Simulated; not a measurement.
`CC(=O)/C=C(\O)C(C)C` + `OB(O)[TeH]` → `CC(C)[Te]B(O)O` + `CC(=O)/C=C\O`  (substitution at a C–C bond)

Computed with an electronic-structure code on PBE0-D4/def2-TZVP structures; ΔE is electronic, products minus reactants. CBS: MP2 limit from def2 TZ/QZ plus the TZ coupled-cluster correction, frozen cores. Double bonds are as drawn, so ΔE can hold a change between cis and trans. def2 core potentials past Kr. For Te outer-core shells are correlated without core-valence functions, which leaves a few kJ/mol of doubt a bond. One conformer a species, not always the lowest.

`CC(=O)/C=C(\O)C(C)C`:

```xyz
21

C     3.231   -1.171    1.016
C     1.734   -1.122    0.958
O     1.080   -1.922    1.655
C     1.086   -0.161    0.124
C    -0.284   -0.110    0.089
O    -1.009   -0.929    0.806
C    -1.056    0.860   -0.749
C    -1.905    1.767    0.138
C    -1.918    0.112   -1.764
H     3.699   -0.556    0.249
H     3.562   -2.206    0.919
H     3.555   -0.819    1.999
H     1.665    0.524   -0.478
H    -0.329   -1.509    1.307
H    -0.325    1.471   -1.286
H    -2.449    2.488   -0.476
H    -1.288    2.321    0.849
H    -2.631    1.180    0.702
H    -2.462    0.824   -2.389
H    -1.311   -0.520   -2.415
H    -2.645   -0.523   -1.254
```

`OB(O)[TeH]`:

Cartesian coordinates in Å:
```
O 0.421 1.368 -0.181
B 0.254 0.135 0.348
O 0.857 -0.107 1.536
Te -0.932 -1.439 -0.643
H -0.018 1.504 -1.021
H 0.729 -0.985 1.896
H -1.311 -0.474 -1.935
```

`CC(C)[Te]B(O)O`:

```xyz
16

C    -0.401   -1.303    0.920
C    -0.818    0.062    0.417
C    -2.317    0.278    0.479
Te   -0.160    0.383   -1.632
B     1.946    0.644   -1.152
O     2.900    0.863   -2.102
O     2.322    0.595    0.152
H     0.681   -1.427    0.890
H    -0.728   -1.428    1.959
H    -0.857   -2.099    0.326
H    -0.299    0.843    0.973
H    -2.666    0.147    1.509
H    -2.851   -0.449   -0.140
H    -2.602    1.279    0.150
H     2.578    0.882   -3.004
H     3.271    0.729    0.255
```

`CC(=O)/C=C\O`:

Z-matrix (Å, degrees):
```
C
C 1 1.499
H 1 1.093 2 110.1
H 1 1.093 2 110.1 3 117.8
H 1 1.088 2 110.0 3 -121.0
O 2 1.240 1 120.0 3 120.6
C 2 1.438 1 118.8 3 -59.3
C 7 1.359 2 119.1 1 180.0
H 7 1.081 2 120.9 1 -0.0
O 8 1.307 7 123.8 2 0.0
H 8 1.088 7 122.1 2 -180.0
H 10 1.012 8 104.5 7 -0.0
```

| species | CCSD(T)/CBS(def2) energy (Eh) |
| --- | --- |
| `CC(=O)/C=C(\O)C(C)C` | -423.95058 |
| `OB(O)[TeH]` | -444.79193 |
| `CC(C)[Te]B(O)O` | -562.58332 |
| `CC(=O)/C=C\O` | -306.15546 |

Q: Work out ΔE.

A: ΔE = (-562.58332) + (-306.15546) − (-423.95058) − (-444.79193) = 0.00373 Eh = +9.8 kJ/mol.

Largest T1 diagnostic among the species: 0.017.

At CCSD(T), def2-SVP lies +19.5 kJ/mol from the extrapolated value and def2-TZVPP +5.5 kJ/mol. From BLYP to BHLYP (50 % exact exchange), in def2-TZVPP and without D4, ΔE moves by +8.7 kJ/mol.

Wall-clock times of runs on species here (7 to 21 atoms): PBE0-D4/def2-TZVPP single point (4 runs), 1.2 to 3 s each on 2 to 4 threads, plus one NVIDIA H100 GPU for 2 of the runs; CCSD(T)/def2-SVP single point (4 runs), 2.8 to 4.2 s each on 2 to 4 threads, plus one NVIDIA H100 GPU for 2 of the runs; PBE0-D4/def2-TZVP relaxation (4 runs), 16 to 60 s each on 2 to 4 threads, plus one NVIDIA H100 GPU for 2 of the runs; CCSD(T)/def2-TZVPP single point (4 runs), 13 s to 1.8 min each on 2 to 4 threads, plus one NVIDIA H100 GPU for 2 of the runs; PBE0-D4/def2-TZVP vibrational analysis (3 runs), 68 s to 2.9 min each on 2 to 4 threads, plus one NVIDIA H100 GPU for one of the runs. They ran on AMD EPYC 7R13 or AMD EPYC 9R45 (where recorded). Some hosts and some GPUs were shared with other jobs. The program was a development build.
